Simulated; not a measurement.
CH2FNOSi. Charge 0, multiplicity 1. The geometry is a stationary point of PBE0-D4/def2-TZVP.

```xyz
7

F    -1.055   -1.706   -1.321
C    -0.575   -0.755   -0.575
N    -1.225    0.059    0.159
Si    0.388    0.655    0.509
O     0.769   -0.634   -0.595
H     0.934    0.406    1.857
H     0.764    1.975   -0.033
```

(1) What is the dipole moment at B3LYP/def2-TZVPP? (Best estimate.)

(2) And with PBE, r2SCAN, ωB97M-V? (Best estimate.)

(3) Give the Mulliken charges with B3LYP, r2SCAN, PBE in def2-TZVPP. (An estimate is asked.)

Results:

(1) Computed: 2.56 D, with components (1.86, 1.43, 1.02) D in this frame, pointing from negative to positive charge.

(2) Computed: PBE 2.38 D, r2SCAN 2.46 D, ωB97M-V 2.52 D.

(3) The calculation gave: 
| atom | B3LYP | r2SCAN | PBE |
| --- | --- | --- | --- |
| F1 | -0.14 | -0.14 | -0.09 |
| C2 | 0.42 | 0.47 | 0.32 |
| N3 | -0.37 | -0.43 | -0.31 |
| Si4 | 0.57 | 0.60 | 0.49 |
| O5 | -0.38 | -0.38 | -0.31 |
| H6 | -0.05 | -0.06 | -0.05 |
| H7 | -0.05 | -0.06 | -0.05 |

B3LYP here is the variant with VWN-RPA as its local correlation; programs differ in this.

Wall-clock times of runs on this molecule (7 atoms): PBE0-D4/def2-TZVPP single point, 2.5 s; B97M-V/def2-TZVPP single point, 7.5 s; PBE0-D4/def2-TZVP relaxation, 22 s; PBE0-D4/def2-TZVP vibrational analysis, 88 s. They ran on 2 threads of Arm Neoverse V2. The hosts were shared, so the times are rough. The program was a development build.
